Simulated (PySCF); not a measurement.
The 33-electron isoelectronic series, non-relativistic

All values are computed (PySCF 2.14, energy differences of UHF-based or UKS calculations, no spin-orbit coupling). Each ion has its own even-tempered basis scaled to its charge (17s12p8d4f4g for the first); frozen: [Ne]. Ionisation energies in eV.

```tsv
ion	configuration	UHF	LDA	PBE	PBE0	r2SCAN	MP2 (outer shells)	NIST (with spin-orbit, Breit and QED)
Dy³³⁺	[Ar] 3d10 4s2 4p3 (4S)	1364.2	1365.7	1365.2	1365.3	1365.8	1365.4	1371 ± 5 (t)
Er³⁵⁺	[Ar] 3d10 4s2 4p3 (4S)	1507.0	1508.5	1507.9	1508.1	1508.6	1508.2	1516 ± 5 (t)
Yb³⁷⁺	[Ar] 3d10 4s2 4p3 (4S)	1656.7	1658.2	1657.7	1657.8	1658.4	1657.9	1668 ± 4 (t)
Hf³⁹⁺	[Ar] 3d10 4s2 4p3 (4S)	1813.2	1814.8	1814.2	1814.3	1814.9	1814.4	1827 ± 4 (t)
W⁴¹⁺	[Ar] 3d10 4s2 4p3 (4S)	1976.6	1978.3	1977.7	1977.8	1978.4	1977.9	1994.8 ± 2 (s)
Os⁴³⁺	[Ar] 3d10 4s2 4p3 (4S)	2146.8	2148.5	2147.9	2148.0	2148.6	2148.0	2168 ± 4 (t)
Pt⁴⁵⁺	[Ar] 3d10 4s2 4p3 (4S)	2323.8	2325.6	2325.0	2325.0	2325.7	2325.0	2350 ± 4 (t)
Hg⁴⁷⁺	[Ar] 3d10 4s2 4p3 (4S)	2507.6	2509.5	2508.8	2508.9	2509.6	2508.8	2539 ± 4 (t)
Pb⁴⁹⁺	[Ar] 3d10 4s2 4p3 (4S)	2698.4	2700.3	2699.7	2699.8	2700.4	2699.6	2735 ± 4 (t)
Po⁵¹⁺	[Ar] 3d10 4s2 4p3 (4S)	2896.0	2897.9	2897.3	2897.4	2898.0	2897.2	2938 ± 4 (t)
```

Each ion has its own basis, so a series isn't perfectly smooth.

NIST values marked (s) are semi-empirical, (t) theoretical. Open shells are high-spin determinants of the terms that Hund's rules give; for the heavier ions, far from LS coupling, these are not the ground levels.

All relativistic terms are absent from the calculated values; where these lie close to NIST, scalar and spin-orbit shifts of opposite sign can cancel.
